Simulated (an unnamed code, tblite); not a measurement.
M(NCMe)Cl with several metals: vertical triplet (eV) at several levels, gas phase, relaxed structures; the unnamed code, xTB through tblite. Core potentials for Ag, Au in the def2 sets, no spin–orbit coupling. xTB has no spin-polarisation term. Names give formal oxidation states. The structures are stationary points that may keep the symmetry of their start. Remarks come from the PBE and PBE0 runs and from stability tests at other levels; not every state was tested. HOMO above LUMO (over both spins in singlets and doublets, within one spin in higher multiplets; at PBE or PBE0), or a gap under 0.15 eV within one spin, warns that the state may not be the lowest or that an electron is smeared out.

```
               species    state           geometry  GFN1-xTB  GFN2-xTB  PBE-D4/def2-TZVP  r2SCAN-D4/def2-TZVP  PBE0-D4/def2-TZVP                                                 remarks
Ag(NCMe)Cl (C2H3AgClN)  singlet   PBE0-D4/def2-SVP      4.11      4.58              4.81                 4.97               5.12  gap within one spin near zero at PBE or PBE0 (triplet)
Au(NCMe)Cl (C2H3AuClN)  singlet   PBE0-D4/def2-SVP      4.17      4.95              4.96                 5.08               5.31  gap within one spin near zero at PBE or PBE0 (triplet)
Cu(NCMe)Cl (C2H3ClCuN)  singlet  B3LYP-D4/def2-SVP      4.30      4.31              4.73                 4.70               4.81  gap within one spin near zero at PBE or PBE0 (triplet)
```

Over the 3 species that have every level, the mean is 4.19 at GFN1-xTB, 4.61 at GFN2-xTB, 4.83 at PBE-D4/def2-TZVP, 4.92 at r2SCAN-D4/def2-TZVP, 5.08 at PBE0-D4/def2-TZVP.

Time and hardware: 54 timed runs behind this (inputs of 8 atoms), on 1 to 4 threads of Arm Neoverse V1 or Arm Neoverse V2. Among them: r2SCAN-D4/def2-TZVP single point in the unnamed code (9 runs), 2.9 s to 2.2 min each on 4 threads. The hosts were shared, so the times are rough. The unnamed code was a development build.
